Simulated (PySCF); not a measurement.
# Nd(CN)3 at several levels of theory

Computed with PySCF 2.14.0 (density fitting, no spin-orbit coupling) at the geometry relaxed with PBE0:

```xyz
7
Nd(CN)3 (singlet in the valence; each metal's 4f electrons, 3 of them, lie in its core potential, out of spins and levels)
Nd    0.0000    0.0000    0.0000
C     2.4092    0.0000    0.0000
N     3.5761    0.0001    0.0000
C    -1.2046    2.0864    0.0000
N    -1.7881    3.0970    0.0000
C    -1.2046   -2.0864    0.0000
N    -1.7880   -3.0970    0.0000
```

```tsv
level	basis	state	HOMO (eV)	gap (eV)	charge on Nd1 (e)	population of f-type functions on Nd1 (polarisation alone where 4f lies in the core)	dipole about the centre of mass (D)	largest force component (eV/Å)
PBE0	Nd lcecp-1-SVP with ECP49, C def2-SVP, N def2-SVP	singlet	-9.69	5.94	1.42	0.04	0.00	0.00
B3LYP	the same	singlet	-9.38	5.31	1.32	0.04	0.00	0.21
wB97X	the same	singlet	-12.21	10.55	1.47	0.05	0.00	0.56
```

In the lcecp rows the 4f levels are missing from HOMO and gap, and the state counts the valence alone.

Charges are Mulliken's, which hang on the basis. The relaxation used the grid (50, 194), these runs (75, 302) or, all-electron (x2c bases, spin-free X2C Hamiltonian), (99, 590).

**Question.** What does PBE0 with Nd lcecp-1-TZVP with ECP49, C def2-TZVP, N def2-TZVP give here?

**Answer.** state singlet, HOMO (eV) -9.79, gap (eV) 5.97, charge on Nd1 (e) 1.93, population of f-type functions on Nd1 (polarisation alone where 4f lies in the core) 0.04, dipole about the centre of mass (D) 0.00, largest force component (eV/Å) 0.92. Time: 16 s on 2 threads of Arm Neoverse V2, on a shared host, from free ions and atoms.

In the first row's basis the gap widens with exact exchange: 5.3 to 5.9 eV for B3LYP, PBE0 (a fixed share); 10.5 eV for wB97X (rising or full at long range).

A frequency check found unstable modes (1, the lowest at -34 cm⁻¹), so the relaxed geometry is a saddle point, or these are noise. An lcecp potential fixes the number of 4f electrons, so in runs with it no electron can move into or out of that shell.
